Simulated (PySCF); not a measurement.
Correlation energy of Cu²⁺ (copper, charge +2)

[Ar] 3d9, 2D determinant. Calculation: PySCF 2.14, in x2c-TZVPPall with one added diffuse shell each of s, p, d, f type (7s6p5d3f1g, 80 functions); scalar relativity by spin-free X2C-1e. Frozen: [Ne]; 17 electrons correlated.

```
  level  correlation energy (mhartree)
   CCSD                        -603.99
    (T)                         -10.34
CCSD(T)                        -614.33
```

Diagnostics: T1 = 0.0084, D1 = 0.0167, largest double amplitude 0.015.

Cost of the coupled-cluster step: of the order of 110 core-seconds, for 17 correlated electrons.

Iterations:

```
CC2 = 0
CCSD nocc = (np.int64(9), np.int64(8)), nmo = (75, 75)
frozen orbitals [[0, 1, 2, 3, 4], [0, 1, 2, 3, 4]]
max_cycle = 100
direct = 0
conv_tol = 1e-08
conv_tol_normt = 1e-06
diis_space = 8
diis_start_cycle = 0
Init t2, MP2 energy = -0.650794763747898
Init E_corr(UCCSD) = -0.650794763763876
cycle = 1  E_corr(UCCSD) = -0.583276594495313  dE = 0.0675181693  norm(t1,t2) = 0.0849757
cycle = 2  E_corr(UCCSD) = -0.609130352599238  dE = -0.0258537581  norm(t1,t2) = 0.0345118
cycle = 3  E_corr(UCCSD) = -0.604050271627587  dE = 0.00508008097  norm(t1,t2) = 0.0186294
cycle = 4  E_corr(UCCSD) = -0.603768173719744  dE = 0.000282097908  norm(t1,t2) = 0.0020243
cycle = 5  E_corr(UCCSD) = -0.603978810503728  dE = -0.000210636784  norm(t1,t2) = 0.000793581
cycle = 6  E_corr(UCCSD) = -0.60401115883805  dE = -3.23483343e-05  norm(t1,t2) = 0.000295928
cycle = 7  E_corr(UCCSD) = -0.603979313894812  dE = 3.18449432e-05  norm(t1,t2) = 0.000112348
cycle = 8  E_corr(UCCSD) = -0.603984279380067  dE = -4.96548525e-06  norm(t1,t2) = 5.08764e-05
cycle = 9  E_corr(UCCSD) = -0.603986263875503  dE = -1.98449544e-06  norm(t1,t2) = 1.81659e-05
cycle = 10  E_corr(UCCSD) = -0.603985173096614  dE = 1.09077889e-06  norm(t1,t2) = 7.80355e-06
cycle = 11  E_corr(UCCSD) = -0.603985196917673  dE = -2.38210592e-08  norm(t1,t2) = 3.5668e-06
cycle = 12  E_corr(UCCSD) = -0.603985225977793  dE = -2.90601195e-08  norm(t1,t2) = 1.50476e-06
cycle = 13  E_corr(UCCSD) = -0.603985202809272  dE = 2.31685212e-08  norm(t1,t2) = 7.83828e-07
cycle = 14  E_corr(UCCSD) = -0.603985270401162  dE = -6.75918903e-08  norm(t1,t2) = 3.34702e-07
cycle = 15  E_corr(UCCSD) = -0.603985236866079  dE = 3.35350826e-08  norm(t1,t2) = 1.33256e-07
cycle = 16  E_corr(UCCSD) = -0.60398523993479  dE = -3.06871095e-09  norm(t1,t2) = 4.06602e-08
UCCSD converged
E(UCCSD) = -1652.863090652152  E_corr = -0.6039852399347903
UCCSD(T) correction = -0.0103431726022895
```

This basis was not built for core-valence correlation, so the inner-shell part is incomplete.
